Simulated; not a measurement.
C2H12B2N2, SMILES `C[B@H-]1[NH2+][B@@H-](C)[NH2+]1` at its PBE0-D4/def2-TZVP geometry, where that method's forces vanish. The species carries charge 0 and has multiplicity 1.

```tsv
atom	x (Å)	y (Å)	z (Å)
C1	1.006	0.795	1.774
B2	-0.168	1.015	0.718
N3	0.324	0.924	-0.807
B4	-0.690	-0.304	-1.004
C5	0.034	-1.658	-1.429
N6	-1.114	-0.269	0.544
H7	1.586	-0.118	1.586
H8	1.714	1.631	1.768
H9	0.619	0.723	2.796
H10	-0.844	2.008	0.875
H11	1.302	0.685	-0.919
H12	0.130	1.739	-1.371
H13	-1.623	0.040	-1.694
H14	0.435	-1.597	-2.446
H15	-0.660	-2.505	-1.418
H16	0.872	-1.922	-0.769
H17	-2.096	-0.107	0.718
H18	-0.826	-1.079	1.077
```

**Question.** For each bond, give half the difference of the two atoms' forces along it (eV/Å; positive pushes the atoms apart) under PBE-D4, r2SCAN-D4, B3LYP-D4, ωB97M-V in def2-TZVPP. (Estimate.)

**Answer.** Computed: 
```json
{"bond": "C1–B2", "length (Å)": "1.594", "PBE-D4": "-0.10", "r2SCAN-D4": "-0.03", "B3LYP-D4": "0.01", "ωB97M-V": "0.07"}
{"bond": "B2–N3", "length (Å)": "1.605", "PBE-D4": "0.02", "r2SCAN-D4": "0.13", "B3LYP-D4": "0.17", "ωB97M-V": "0.13"}
{"bond": "B2–N6", "length (Å)": "1.605", "PBE-D4": "0.02", "r2SCAN-D4": "0.13", "B3LYP-D4": "0.17", "ωB97M-V": "0.13"}
{"bond": "B2–H10", "length (Å)": "1.211", "PBE-D4": "0.01", "r2SCAN-D4": "-0.08", "B3LYP-D4": "-0.19", "ωB97M-V": "-0.16"}
{"bond": "N3–B4", "length (Å)": "1.605", "PBE-D4": "0.02", "r2SCAN-D4": "0.13", "B3LYP-D4": "0.17", "ωB97M-V": "0.13"}
{"bond": "N3–H11", "length (Å)": "1.013", "PBE-D4": "0.22", "r2SCAN-D4": "-0.02", "B3LYP-D4": "-0.04", "ωB97M-V": "-0.08"}
{"bond": "N3–H12", "length (Å)": "1.010", "PBE-D4": "0.19", "r2SCAN-D4": "-0.04", "B3LYP-D4": "-0.05", "ωB97M-V": "-0.08"}
{"bond": "B4–C5", "length (Å)": "1.594", "PBE-D4": "-0.10", "r2SCAN-D4": "-0.03", "B3LYP-D4": "0.01", "ωB97M-V": "0.07"}
{"bond": "B4–N6", "length (Å)": "1.605", "PBE-D4": "0.02", "r2SCAN-D4": "0.13", "B3LYP-D4": "0.17", "ωB97M-V": "0.13"}
{"bond": "C5–H14", "length (Å)": "1.095", "PBE-D4": "0.12", "r2SCAN-D4": "-0.01", "B3LYP-D4": "-0.04", "ωB97M-V": "-0.06"}
{"bond": "C5–H15", "length (Å)": "1.095", "PBE-D4": "0.12", "r2SCAN-D4": "-0.01", "B3LYP-D4": "-0.04", "ωB97M-V": "-0.06"}
{"bond": "C5–H16", "length (Å)": "1.099", "PBE-D4": "0.13", "r2SCAN-D4": "0.00", "B3LYP-D4": "-0.03", "ωB97M-V": "-0.05"}
{"bond": "N6–H17", "length (Å)": "1.010", "PBE-D4": "0.19", "r2SCAN-D4": "-0.04", "B3LYP-D4": "-0.05", "ωB97M-V": "-0.08"}
{"bond": "N6–H18", "length (Å)": "1.013", "PBE-D4": "0.22", "r2SCAN-D4": "-0.02", "B3LYP-D4": "-0.04", "ωB97M-V": "-0.08"}
```

B3LYP here is the variant with VWN-RPA as its local correlation; programs differ in this.

Wall-clock times of runs on this molecule (18 atoms): PBE-D4/def2-TZVPP single point, 4.7 s; PBE0-D4/def2-TZVPP single point, 6 s; r2SCAN-D4/def2-TZVPP single point, 9 s; B97M-V/def2-TZVPP single point, 12 s; wB97M-V/def2-TZVPP single point, 15 s; PBE0-D4/def2-TZVP relaxation, 50 s. They ran on 4 threads of Intel Xeon Platinum 8375C. The hosts were shared, and the program was a development build.
